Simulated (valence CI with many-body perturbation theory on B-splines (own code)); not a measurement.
Energy levels of Ds XCVI

Level of theory: relativistic CI+MBPT: five valence electrons over a frozen Dirac-Fock core [Ne], a basis of 11 s, 11 p, 10 d, 8 f, 5 g, 2 h functions for each j, with the one-electron correlation potential Σ1 (screened to all orders), the two-electron term Σ2, the three-electron term Σ3, Breit, model QED; selected single and double excitations, second order for the rest, scaled by the run's own slope (own B-spline code, finite nucleus).

No measured spectrum was set against this ion. As an estimate, large intervals hold to a few tenths of a per cent, small ones and those within an open d or f shell to about a per cent. Among the levels kept, up to 3900 cm⁻¹ of a level comes from second order outside the variational space, and about a tenth of that is noise between levels of different J, which matters for small intervals.

Levels 91 to 135 of 182, with energies above the lowest level, (3s^2 3p1/2^2 3p3/2) J=3/2. "Leading %" is the weight of the configuration and term that name the level; weights of strongly mixed levels are sums over their largest components and can fall short. In the jj column 3d3/2^4 stands for four electrons in 3d with j = 3/2. Lifetimes count E1, E2, E3, M1 and M2 decay at the calculated energies, and are blank where another channel may lead or the interval is too uncertain; long ones can be off by a factor of two.

```tsv
No.	Configuration	Term	J	E (Ry)	Leading %	Second component	Lifetime	g	Leading jj
91	3s3p³3d	²F°	7/2	448.43	29	15 % 3s3p³3d ⁴F°	10.5 fs	1.123	3s 3p1/2 3p3/2^2 3d3/2 (82 %)
92	3s3p³3d	⁴D°	1/2	448.73	44	15 % 3s²3p3d² ⁴D°	11.4 fs	0.502	3s 3p1/2 3p3/2^2 3d3/2 (77 %)
93	3s3p³3d	⁴D°	5/2	448.93	22	16 % 3s3p³3d ⁴P°	8.10 fs	1.215	3s 3p1/2 3p3/2^2 3d3/2 (94 %)
94	3s3p³3d	⁴F°	3/2	450.09	36	16 % 3s3p³3d ²D°	6.12 fs	0.799	3s 3p1/2 3p3/2^2 3d3/2 (92 %)
95	3s3p³3d	²G°	7/2	450.40	52	14 % 3s3p³3d ⁴D°	5.30 fs	1.064	3s 3p1/2 3p3/2^2 3d3/2 (98 %)
96	3s3p³3d	²F°	5/2	450.57	30	19 % 3s3p³3d ²D°	5.60 fs	1.037	3s 3p1/2 3p3/2^2 3d3/2 (99 %)
97	3s3p³3d	⁴P°	3/2	450.73	28	15 % 3s3p³3d ⁴S°	4.61 fs	1.384	3s 3p1/2 3p3/2^2 3d3/2 (85 %)
98	3s3p³3d	²F°	5/2	450.80	32	21 % 3s3p³3d ²D°	6.19 fs	1.018	3s 3p1/2 3p3/2^2 3d3/2 (92 %)
99	3s3p³3d	²D°	5/2	452.70	12	11 % 3s3p³3d ⁴D°	4.99 fs	1.002	3s 3p1/2 3p3/2^2 3d3/2 (66 %)
100	3s3p³3d	²P°	3/2	453.31	14	11 % 3s3p³3d ⁴D°	5.81 fs	1.187	3s 3p1/2 3p3/2^2 3d3/2 (70 %)
101	3s3p³3d	⁴D°	1/2	453.77	52	31 % 3s3p³3d ²P°	4.51 fs	0.354	3s 3p1/2 3p3/2^2 3d3/2 (89 %)
102	3p⁵	²P°	3/2	453.96	19	12 % 3s²3p3d² ⁴D°	3.40 fs	1.037	3s^2 3p3/2 3d3/2^2 (41 %)
103	3s3p³3d	²P°	1/2	454.37	35	17 % 3s3p³3d ²S°	3.05 fs	1.153	3s 3p1/2 3p3/2^2 3d3/2 (86 %)
104	3s²3p3d²	²G°	7/2	456.56	29	22 % 3s²3p3d² ²F°	3.52 fs	1.005	3s^2 3p3/2 3d3/2^2 (81 %)
105	3s²3p3d²	⁴F°	5/2	458.21	16	14 % 3s3p³3d ²F°	2.51 fs	0.991	3s^2 3p3/2 3d3/2^2 (52 %)
106	3s²3p3d²	⁴D°	1/2	458.52	36	14 % 3s²3p3d² ²P°	2.55 fs	0.518	3s^2 3p3/2 3d3/2^2 (52 %)
107	3s²3p²3d	²F	7/2	458.80	50	39 % 3s²3p²3d ⁴D	2.41 ps	1.222	3s^2 3p3/2^2 3d5/2 (99 %)
108	3s²3p²3d	⁴F	9/2	458.91	65	34 % 3s²3p²3d ²G	2.58 ps	1.226	3s^2 3p3/2^2 3d5/2 (99 %)
109	3s²3p3d²	⁴D°	3/2	459.12	11	11 % 3s²3p3d² ⁴F°	2.70 fs	1.073	3s^2 3p3/2 3d3/2^2 (56 %)
110	3s²3p²3d	²P	1/2	460.37	64	21 % 3s²3p²3d ²S	508 fs	1.039	3s^2 3p3/2^2 3d5/2 (99 %)
111	3s²3p3d²	²P°	3/2	461.10	19	15 % 3s3p³3d ²D°	2.13 fs	1.236	3s^2 3p3/2 3d3/2^2 (52 %)
112	3s²3p²3d	²D	5/2	462.64	72	18 % 3s²3p²3d ⁴D	2.74 ps	1.182	3s^2 3p3/2^2 3d5/2 (99 %)
113	3s²3p²3d	²P	3/2	463.71	46	24 % 3s²3p²3d ²D	170 fs	1.186	3s^2 3p3/2^2 3d5/2 (98 %)
114	3s²3p²3d	²D	5/2	464.26	51	23 % 3s²3p²3d ⁴P	142 fs	1.189	3s^2 3p3/2^2 3d5/2 (98 %)
115	3s3p²3d²	⁶F	3/2	469.95	17	15 % 3s3p²3d² ⁴D	93.9 fs	0.887	3s 3p1/2 3p3/2 3d3/2^2 (78 %)
116	3s3p²3d²	⁶F	1/2	471.08	48	32 % 3s3p²3d² ⁴D	42.8 fs	-0.060	3s 3p1/2 3p3/2 3d3/2^2 (94 %)
117	3s3p²3d²	⁶G	5/2	471.48	23	12 % 3s3p²3d² ⁴F	52.4 fs	0.984	3s 3p1/2 3p3/2 3d3/2^2 (91 %)
118	3s3p²3d²	⁴G	7/2	472.98	23	19 % 3s3p²3d² ⁶G	20.8 fs	1.010	3s 3p1/2 3p3/2 3d3/2^2 (98 %)
119	3p⁴3d	⁴D	3/2	474.22	14	10 % 3p⁴3d ²D	13.2 fs	1.082	3s 3p1/2 3p3/2 3d3/2^2 (54 %)
120	3s3p²3d²	²G	9/2	474.56	27	20 % 3s3p²3d² ²H	34.4 fs	1.072	3s 3p1/2 3p3/2 3d3/2^2 (99 %)
121	3p⁴3d	²F	7/2	474.71	22	19 % 3p⁴3d ²G	11.2 fs	1.060	3p1/2^2 3p3/2^2 3d3/2 (64 %)
122	3p⁴3d	⁴P	1/2	475.04	34	14 % 3p⁴3d ²P	13.8 fs	1.635	3p1/2^2 3p3/2^2 3d3/2 (64 %)
123	3p⁴3d	⁴D	5/2	475.69	21	17 % 3p⁴3d ²F	7.46 fs	1.053	3p1/2^2 3p3/2^2 3d3/2 (69 %)
124	3p⁴3d	²D	3/2	476.35	19	16 % 3s3p²3d² ⁴F	12.3 fs	0.841	3s 3p1/2 3p3/2 3d3/2^2 (65 %)
125	3s3p²3d²	⁴G	5/2	477.86	28	21 % 3s3p²3d² ²F	5.12 fs	0.907	3s 3p1/2 3p3/2 3d3/2^2 (93 %)
126	3s3p²3d²	⁴P	3/2	477.92	15	11 % 3s3p²3d² ⁶D	6.64 fs	1.169	3s 3p1/2 3p3/2 3d3/2^2 (81 %)
127	3s3p²3d²	²G	7/2	478.44	26	23 % 3s3p²3d² ⁴H	5.46 fs	0.943	3s 3p1/2 3p3/2 3d3/2^2 (94 %)
128	3s3p²3d²	⁴D	5/2	479.08	18	11 % 3s3p²3d² ⁶D	5.70 fs	1.169	3s 3p1/2 3p3/2 3d3/2^2 (99 %)
129	3p⁴3d	²D	3/2	479.15	21	8 % 3s3p²3d² ⁴P	5.85 fs	1.098	3s 3p1/2 3p3/2 3d3/2^2 (60 %)
130	3s3p³3d	⁶D°	9/2	479.27	45	25 % 3s3p³3d ⁴G°	38.4 fs	1.342	3s 3p1/2 3p3/2^2 3d5/2 (96 %)
131	3s3p²3d²	⁴D	3/2	479.40	13	12 % 3s3p²3d² ⁶D	4.49 fs	1.204	3s 3p1/2 3p3/2 3d3/2^2 (83 %)
132	3s3p³3d	⁴D°	7/2	479.77	45	25 % 3s3p³3d ⁶D°	32.9 fs	1.356	3s 3p1/2 3p3/2^2 3d5/2 (95 %)
133	3s3p²3d²	²D	5/2	480.10	26	10 % 3s3p²3d² ⁴D	7.50 fs	1.272	3s 3p1/2 3p3/2 3d3/2^2 (96 %)
134	3s3p²3d²	⁴P	1/2	480.41	20	18 % 3s3p²3d² ⁶D	3.38 fs	1.777	3s 3p1/2 3p3/2 3d3/2^2 (80 %)
135	3s3p²3d²	⁴D	7/2	480.57	10	10 % 3p⁴3d ²F	3.38 fs	1.145	3s 3p1/2 3p3/2 3d3/2^2 (71 %)
```

Where two levels of one J and parity lie close, their mixing, g and order are uncertain.

Cost: the calculation behind this took 2.6 min of wall time on one thread of Arm Neoverse V2. The host was shared with other jobs, which can slow a run.
